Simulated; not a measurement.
Calculated with an electronic-structure code (gas phase, PBE0-D4/def2-TZVP geometries, no zero-point term in ΔE). CCSD(T)/CBS is the MP2 limit (def2-TZVPP, def2-QZVPP) plus CCSD(T) − MP2 in def2-TZVPP, frozen cores. This one scheme is used for every species. DFT in def2-TZVPP. Each species was taken in one conformer, which may not be the lowest.

`C[SiH2]C(O)O` + PH₃ → `C[SiH2]P` + `OCO`  (ligand exchange at the Si–C bond)

`C[SiH2]C(O)O`:

```xyz
13

C    -0.402   -1.444   -1.283
Si   -0.753   -0.469    0.271
C     0.715    0.700    0.628
O     0.500    1.307    1.874
O     0.877    1.653   -0.402
H    -1.263   -2.053   -1.568
H    -0.169   -0.769   -2.110
H     0.451   -2.112   -1.140
H    -0.995   -1.372    1.428
H    -1.941    0.412    0.078
H     1.663    0.145    0.621
H     1.265    1.856    2.078
H     0.053    2.147   -0.476
```

PH₃:

Z-matrix (Å, degrees):
```
P
H 1 1.420
H 1 1.420 2 93.1
H 1 1.420 2 93.1 3 93.3
```

`C[SiH2]P`:

Z-matrix (Å, degrees):
```
C
Si 1 1.871
H 1 1.092 2 110.9
H 1 1.093 2 110.6 3 119.8
H 1 1.092 2 110.8 3 -120.1
P 2 2.258 1 109.3 3 62.8
H 2 1.489 1 110.5 3 179.8
H 2 1.489 1 110.2 3 -61.1
H 6 1.421 2 93.9 1 -75.8
H 6 1.421 2 94.0 1 -169.5
```

`OCO`:

```xyz
7

O    -0.871    0.529   -0.668
C     0.157    0.289    0.246
O     0.595   -1.037    0.236
H    -0.532    0.348   -1.550
H    -0.250    0.579    1.220
H     1.047    0.888    0.028
H    -0.146   -1.596    0.489
```

(1) Is it downhill or uphill in electronic energy at CCSD(T)/CBS, and by how much? (Best estimate.)

(2) What do these levels give: ωB97X-V, B2PLYP, CCSD/def2-TZVPP, CCSD(T)/def2-TZVPP, HF/def2-QZVPP, MP2/def2-QZVPP? (Estimate.)

Largest T1 diagnostic among the species: 0.013.

Results:

(1) The program gave: Downhill: ΔE = -47.7 kJ/mol.

(2) Computed: ωB97X-V -45.0, B2PLYP -46.7, CCSD/def2-TZVPP -46.3, CCSD(T)/def2-TZVPP -45.9, HF/def2-QZVPP -50.9, MP2/def2-QZVPP -49.6 kJ/mol.

From PBE to PBE0 (25 % exact exchange), in def2-TZVPP and without D4, ΔE moves by −3.1 kJ/mol.

Wall times of runs on species here (4 to 13 atoms): PBE0-D4/def2-TZVPP single point (4 runs), 0.65 to 3.4 s each on 2 to 4 threads; CCSD(T)/def2-QZVPP single point (2 runs), 3.1 to 10 s each on 2 threads, plus one NVIDIA H100 GPU for one of the runs; MP2/def2-QZVPP single point (2 runs), 21 s each on 2 to 4 threads; PBE0-D4/def2-TZVP vibrational analysis (2 runs), 8.5 s to 1.9 min each on 2 threads. They ran on various AMD EPYC, Arm Neoverse and Intel Xeon processors (where recorded). Some hosts and some GPUs were shared, so the times are rough. The program was a development build.
